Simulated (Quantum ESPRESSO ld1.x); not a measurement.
The numbers below are computed, except where a source is named.
Species: the californium ion Cf81+. Configuration: [Ne] 3s2 3p5. Level of theory: Dirac Kohn-Sham, PBE, spin-unpolarised, spherical densities, point nucleus; open shells are shared between the two j in proportion to 2j + 1 (ld1.x of Quantum ESPRESSO 7.5).

Radial electron density D(r) = 4 pi r^2 rho(r):

r (bohr),D(r) (e/bohr)
0.001205,41.24
0.001496,52.63
0.001857,66.24
0.002304,81.95
0.002837,98.60
0.003521,116.5
0.00437,133.4
0.005424,147.1
0.006731,155.2
0.008288,156.1
0.01029,150.1
0.01277,140.3
0.01584,133.0
0.01951,134.9
0.02421,148.6
0.03005,167.0
0.03729,173.3
0.04628,153.4
0.05698,113.9
0.07072,76.90
0.08778,66.01
0.1089,71.31
0.1352,63.84
0.1665,38.72
0.2066,13.88
0.2564,2.710
0.3182,0.2561
0.395,0.01005

D(r) has 3 maxima, at r = 0.00765, 0.0355, 0.113 bohr, and minima at 0.0170, 0.0864 bohr, inside which lie 2.15, 10.60 electrons.

Run time: the run behind this took 1 s of wall time on one thread (processor not recorded).
